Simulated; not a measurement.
All-electron atom: the caesium ion Cs31+ in [Ar] 3d6 (the NIST ground configuration). Method: scalar-relativistic Kohn-Sham, PBE, spin-polarised, spherical densities, point nucleus; open shells are filled with parallel spins first (spin-orbit coupling, left out, can overturn this in heavy ions); computed with a radial shooting solver on a logarithmic mesh with Libxc functionals.

Normalised radial functions P(r) = r R(r), r in bohr:

r	3p up	3d up	3d down
0.002114	0.0126	0.0001	0.0001
0.002384	0.0155	0.0001	0.0001
0.002688	0.0192	0.0002	0.0002
0.00303	0.0236	0.0002	0.0002
0.003417	0.0291	0.0003	0.0003
0.003852	0.0359	0.0004	0.0004
0.004343	0.0442	0.0006	0.0006
0.004897	0.0543	0.0008	0.0008
0.005521	0.0667	0.0011	0.0011
0.006225	0.0819	0.0016	0.0016
0.007019	0.1002	0.0022	0.0022
0.007914	0.1225	0.0031	0.0031
0.008923	0.1493	0.0043	0.0043
0.01006	0.1814	0.0060	0.0060
0.01134	0.2196	0.0083	0.0082
0.01279	0.2648	0.0114	0.0114
0.01442	0.3177	0.0158	0.0157
0.01626	0.3792	0.0217	0.0216
0.01833	0.4496	0.0297	0.0297
0.02067	0.5292	0.0406	0.0405
0.0233	0.6176	0.0552	0.0550
0.02628	0.7135	0.0746	0.0744
0.02963	0.8150	0.1002	0.1000
0.0334	0.9185	0.1338	0.1335
0.03766	1.0189	0.1774	0.1769
0.0428	1.1150	0.2373	0.2368
0.04826	1.1854	0.3089	0.3081
0.05441	1.2258	0.3978	0.3967
0.06135	1.2243	0.5063	0.5049
0.06917	1.1683	0.6361	0.6343
0.07799	1.0463	0.7876	0.7853
0.08794	0.8496	0.9597	0.9566
0.09915	0.5748	1.1488	1.1448
0.1118	0.2258	1.3482	1.3431
0.126	-0.1838	1.5480	1.5418
0.1421	-0.6300	1.7352	1.7276
0.1602	-1.0786	1.8938	1.8852
0.1807	-1.4889	2.0068	1.9981
0.2037	-1.8180	2.0581	2.0505
0.2297	-2.0285	2.0352	2.0301
0.259	-2.0962	1.9329	1.9310
0.292	-2.0168	1.7553	1.7569
0.3292	-1.8077	1.5163	1.5212
0.3712	-1.5063	1.2387	1.2462
0.4185	-1.1618	0.9506	0.9597
0.4718	-0.8245	0.6802	0.6895
0.532	-0.5343	0.4499	0.4582
0.5998	-0.3131	0.2722	0.2787
0.6763	-0.1639	0.1489	0.1532
0.7625	-0.0757	0.0726	0.0752
0.8597	-0.0303	0.0311	0.0324
0.9694	-0.0104	0.0115	0.0121
1.093	-0.0030	0.0036	0.0038
1.232	-0.0007	0.0009	0.0010
1.389	-0.0001	0.0002	0.0002
1.567	0.0000	0.0000	0.0000
1.766	0.0000	0.0000	0.0000

3p up: eigenvalue -2156.3 eV, 1 radial node at r = 0.120 bohr, <r> = 0.280 bohr, 90 % of the charge inside 0.417 bohr. 3d up: eigenvalue -1909.6 eV, 0 radial nodes, <r> = 0.252 bohr, 90 % of the charge inside 0.389 bohr. 3d down: eigenvalue -1891.5 eV, 0 radial nodes, <r> = 0.253 bohr, 90 % of the charge inside 0.391 bohr.

Time and hardware: the calculation behind this took 0.17 s (wall time) on one thread (processor not recorded).
